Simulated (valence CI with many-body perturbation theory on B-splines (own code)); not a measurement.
**Th XLI: one-electron terms**

Method: relativistic CI+MBPT: four valence electrons over a frozen Dirac-Fock core [Kr] 4d10, radial functions for each j: 7 s, 7 p, 7 d, 7 f, 4 g, 2 h, with the one-electron correlation potential Σ1, the two-electron term Σ2, the three-electron term Σ3, Breit, model QED; selected CI, second order for the rest, scaled by the run's own slope (own B-spline code, finite nucleus).

No measured spectrum was set against this ion. As an estimate, large intervals hold to a few tenths of a per cent, small ones and those within an open d or f shell to about a per cent. Excitations out of the core, of the other parity, are not computed and may begin above about 236 eV (a cautious bound); beyond it only levels of the ground parity were kept, without lifetimes.

These are the spectroscopic orbitals of the CI (the correlating ones are not listed), shaped by the core and the other valence electrons. h is the expectation value of the core's Dirac-Fock operator, without the valence repulsion; Σ1 is computed up to l = 3 at one energy for each symmetry, that of its lowest orbital but kept below the first core excitation, so for empty shells it is not the orbital's own correlation shift; Breit and QED include the response of the core.

```csv
Orbital,h (hartree),Σ1 (cm⁻¹),Breit (cm⁻¹),QED (cm⁻¹),⟨r⟩ (bohr)
5s1/2,-59.988,-21150,9822,7675,0.5746
6s1/2,-38.166,-7220,4786,3785,0.9049
7s1/2,-26.497,-3603,2729,2202,1.304
5p1/2,-57.353,-20036,14781,710,0.5837
6p1/2,-36.798,-7303,7637,374,0.9174
7p1/2,-25.684,-3684,4359,220,1.325
5p3/2,-53.869,-15638,7633,1145,0.6244
6p3/2,-35.013,-6262,4064,615,0.9658
7p3/2,-24.641,-3271,2689,365,1.383
5d3/2,-49.793,-15673,5842,-394,0.6344
6d3/2,-32.838,-6556,3235,-210,0.9892
7d3/2,-23.343,-3498,1945,-124,1.420
5d5/2,-49.084,-14750,3764,-86.3,0.6448
6d5/2,-32.464,-6232,2063,-41.9,1.002
7d5/2,-23.12,-3337,1264,-23.4,1.434
4f5/2,-74.795,-32640,4065,-1274,0.3152
5f5/2,-44.363,-15352,1898,-394,0.6408
4f7/2,-74.289,-31560,436,-898,0.3187
5f7/2,-44.166,-14959,550,-262,0.6444
5g7/2,-40.122,,-133,-143,0.6179
5g9/2,-40.072,,-589,-97.5,0.6193
```

Among the shells of the start configuration 4f4, Σ1 is largest in size for 4f5/2, where it is 0.20 % of h.

Lowest root of each symmetry, sizes in configuration state functions:

```csv
J,Parity,Roots,Reference,Variational,Second order,Change by selected CI (cm⁻¹),Change by second order (cm⁻¹)
0,even,7,30,8064,34137,-9676,-3
1,even,10,72,20782,73519,-6485,-1
2,even,22,116,30967,98001,-7667,-2
3,even,18,126,29996,163674,-6818,-7
4,even,24,137,29750,128833,-5968,-8
5,even,18,120,28926,125542,-5237,-5
6,even,16,100,27447,68151,-5459,-3
7,even,10,70,24024,99040,-5554,-1
8,even,9,49,17764,43831,-5650,-1
9,even,3,26,11271,49079,-5512,-2
10,even,3,14,7972,25577,-5732,-1
0,odd,2,22,5905,25596,-8512,-5
1,odd,8,61,19276,106350,-8026,-7
2,odd,13,87,28419,170102,-8387,-7
3,odd,14,99,31994,164253,-8866,-11
4,odd,14,98,31985,219595,-6762,-9
5,odd,12,86,31797,205083,-7441,-7
6,odd,8,66,26057,160092,-6960,-7
7,odd,6,44,20806,111935,-7076,-7
8,odd,4,25,14754,93335,-7194,-7
9,odd,1,12,7408,31147,-7410,-7
```

Timing: the calculation behind this needed 3 min of wall time on one thread of Intel Xeon at 2.3 GHz. The host was shared, so the time is rough.
